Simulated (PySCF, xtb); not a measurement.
## Two isomers of CH5SSi2+

Structure X is `C[Si]1=[S+][SiH2]1`, a singlet and structure Y is `C[SiH2][Si]#[S+]`, a singlet. Both are isolated ions in the gas phase, relaxed with B3LYP-D3(BJ)/def2-SVP.

Quicker runs give these differences E(Y) − E(X): GFN2-xTB −49.4 kJ/mol; HF/STO-3G −25.2 kJ/mol (at GFN2-xTB geometries); r2SCAN-D4/def2-SVP +39.5 kJ/mol (at GFN2-xTB geometries).

Estimate which is lower in electronic energy at CCSD(T)/def2-SVP + ΔMP2/def2-TZVPP, and by roughly how much.

The CCSD(T)/def2-SVP + ΔMP2/def2-TZVPP calculation puts structure X lower, by 38.6 kJ/mol.

Level by level:

| level | geometry | E(Y) − E(X) (kJ/mol) | departure from the last row (kJ/mol) | job, with rough time for the two |
| --- | --- | --- | --- | --- |
| GFN2-xTB | GFN2-xTB | −49.4 | −87.9 | optimisation |
| HF/STO-3G | GFN2-xTB | −25.2 | −63.8 | single point, 1.8 s |
| r2SCAN-D4/def2-SVP | GFN2-xTB | +39.5 | +1.0 | single point, 23 s |
| B3LYP-D3(BJ)/def2-SVP | B3LYP-D3(BJ)/def2-SVP | +31.3 | −7.3 | optimisation, 2.1 min |
| HF/def2-SVP | B3LYP-D3(BJ)/def2-SVP | +30.7 | −7.9 | part of the CCSD(T) run |
| MP2/def2-SVP | B3LYP-D3(BJ)/def2-SVP | +22.4 | −16.2 | part of the CCSD(T) run |
| CCSD(T)/def2-SVP | B3LYP-D3(BJ)/def2-SVP | +16.2 | −22.3 | single point |
| CCSD(T)/def2-SVP + ΔMP2/def2-TZVPP | B3LYP-D3(BJ)/def2-SVP | +38.6 |  | single point, 72 s |

As drawn, Y has 1 S≡Si in place of 1 S=Si, 1 S–Si. Structure X has a 3-membered ring, Y no ring.

GFN2-xTB, HF/STO-3G put the two in the other order. The largest departure from CCSD(T)/def2-SVP + ΔMP2/def2-TZVPP is that of GFN2-xTB, 87.9 kJ/mol. A small imaginary or near-zero mode remains, so no thermal terms are given. The last row adds to CCSD(T) the change of the MP2 difference between the two basis sets, here +22.3 kJ/mol, a large step that makes the value less sure.

The T1 diagnostic of structure Y is large, so the coupled-cluster value is less sure. The correlated steps freeze 16 core orbitals. Codes used: PySCF 2.14.0, xtb 6.7.1; the last row on 2 threads of Arm Neoverse V1 on a shared host.
